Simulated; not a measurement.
The curium ion Cm4+, configuration [Rn] 5f5.75 7p0.25 (fractional occupations, a model configuration). Calculated with a radial shooting solver on a logarithmic mesh with Libxc functionals: scalar-relativistic Kohn-Sham, r2SCAN, spin-unpolarised, spherical densities, finite nucleus; meta-GGA in the generalised Kohn-Sham scheme; Fermi nuclear charge, rms radius 5.8153 fm.

Radial electron density D(r) = 4 pi r^2 rho(r):

r (bohr)   D(r) (e/bohr)
0.0009875          27.24
0.001349           39.72
0.001858           56.84
0.002538           77.69
0.003495           101.7
0.004775           123.7
0.006576           138.4
0.008984           139.5
0.01237            129.0
0.0169             123.1
0.02328            142.2
0.0318             178.8
0.04344            189.1
0.05983            159.2
0.08173            158.8
0.1126             185.7
0.1538             143.4
0.2118             118.5
0.2893             134.8
0.3984             78.13
0.5443             46.47
0.7495             38.55
1.024              21.52
1.41               12.30
1.926              4.963
2.632             0.8946
3.624             0.1422
4.951            0.03542
6.819           0.002244

D(r) has 4 maxima, at r = 0.00784, 0.0398, 0.112, 0.274 bohr, and minima at 0.0161, 0.0702, 0.195 bohr, inside which lie 1.82, 10.78, 30.13 electrons.

Time and hardware: the calculation behind this needed 0.16 s (wall time) on one thread (processor not recorded).
